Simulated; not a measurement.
The chlorine ion Cl2+, configuration [Ne] 3s2 3p3. Calculated with a radial shooting solver on a logarithmic mesh with Libxc functionals: non-relativistic Kohn-Sham, SCAN, spin-polarised, spherical densities, point nucleus; open shells are filled with parallel spins first; meta-GGA in the generalised Kohn-Sham scheme.

X-ray form factor f0, the Fourier transform of the density (f0(0) = 15):

sin(theta)/lambda (1/angstrom)  f0 (electrons)
0.05                                    14.724
0.1                                     13.965
0.15                                    12.896
0.2                                     11.724
0.25                                    10.611
0.3                                      9.652
0.4                                      8.244
0.5                                      7.310
0.6                                      6.570
0.8                                      5.214
1                                        3.998
1.25                                     2.861
1.5                                      2.150
2                                        1.496

Timing: the run behind this took 0.39 s of wall time on one thread (processor not recorded).
